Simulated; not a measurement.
Values are calculated unless marked as measured or tabulated.
Ra3+, 85 electrons, occupied as [Hg] 6p4 7s1 (not the ground configuration). Level of theory: scalar-relativistic Kohn-Sham, r2SCAN, spin-polarised, spherical densities, finite nucleus; open shells are filled with parallel spins first (spin-orbit coupling, left out, can overturn this in heavy ions); meta-GGA in the generalised Kohn-Sham scheme; Fermi nuclear charge, rms radius 5.7211 fm (a radial shooting solver on a logarithmic mesh with Libxc functionals).

X-ray form factor f0, the Fourier transform of the density (f0(0) = 85):

sin(theta)/lambda (1/angstrom),f0 (electrons)
0.05,83.942
0.1,81.172
0.15,77.505
0.2,73.559
0.25,69.629
0.3,65.846
0.4,58.953
0.5,53.007
0.6,47.870
0.8,39.604
1,33.359
1.25,27.258
1.5,22.492
2,16.523

The run behind this took 0.28 s on one thread of Arm Neoverse V2. The host was shared with other jobs, which can slow a run.
